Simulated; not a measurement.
Reactions of CH6AlFGe, SMILES `[F][AlH][CH2][GeH3]`.

Computed with an electronic-structure code on PBE0-D4/def2-TZVP structures; ΔE is electronic, products minus reactants. CBS: MP2 limit from def2 TZ/QZ plus the TZ coupled-cluster correction, frozen cores. This one scheme is used for every species, atoms too. For atomizations the MP2-based limit and the directly extrapolated one differ by several kJ/mol either way, and by 10 to 25 for some Ge, Se and Sn compounds, so smaller differences from it don't rank the levels. Open shells (•) are unrestricted, without spin–orbit coupling. Spin–orbit coupling would lower the free atoms: a little for Al, C, F; clearly for Ge. Bonds to Ge are less sure, by a few kJ/mol each and by 10 to 20 or more in all where they break to atoms, as the def2 sets lack core-valence functions. Scalar relativity is left out up to krypton. Each species was taken in one conformer, which may not be the lowest.

```
                                                                         reaction  CCSD(T)/CBS(def2) (kcal/mol)
                      `[F][AlH][CH2][GeH3]` + H–F → `[F][AlH][F]` + `[CH3][GeH3]`                             ?
                       `[F][AlH][CH2][GeH3]` + H–F → `F[CH2][GeH3]` + `[F][AlH2]`                          31.9
                    `[F][AlH][CH2][GeH3]` + CH₃OH → `CO[CH2][GeH3]` + `[F][AlH2]`                          25.9
                     `[F][AlH][CH2][GeH3]` → `[F][AlH][GeH3]` + `[CH2]` (triplet)                         107.9
                            `[F][AlH][CH2][GeH3]` + H₂S → `[F][AlH][CH2]S` + GeH₄                             ?
`[F][AlH][CH2][GeH3]` + `C=C(O)[SiH3]` → `C=C([SiH3])[O][AlH][F]` + `[CH3][GeH3]`                             ?
                               `[F][AlH][CH2][GeH3]` → Al• + C• + F• + Ge• + 6 H•                         777.8
            `[F][AlH][CH2][GeH3]` + `C[Si]F` → `[CH3][AlH][CH2][GeH3]` + `F[Si]F`                          -1.0
                                   `[F][AlH][CH2][GeH3]` → `[CH3][Al]([F])[GeH3]`                          -8.2
```

(1) Fill in the missing values. (An estimate is asked.)

Largest T1 diagnostic: 0.018, for Al•.

## Answers

(1) The program gave: `[F][AlH][CH2][GeH3]` + H–F → `[F][AlH][F]` + `[CH3][GeH3]`: -41.7 kcal/mol; `[F][AlH][CH2][GeH3]` + H₂S → `[F][AlH][CH2]S` + GeH₄: +14.3 kcal/mol; `[F][AlH][CH2][GeH3]` + `C=C(O)[SiH3]` → `C=C([SiH3])[O][AlH][F]` + `[CH3][GeH3]`: -29.9 kcal/mol.

Wall times of runs on species here (2 to 13 atoms): PBE0-D4/def2-TZVP relaxation (19 runs), 0.6 to 62 s each; PBE0-D4/def2-TZVP vibrational analysis (17 runs), 1.2 s to 2.6 min each. They ran on 2 to 4 threads of various AMD EPYC and Arm Neoverse processors (where recorded). Some hosts were shared with other jobs. The program was a development build.
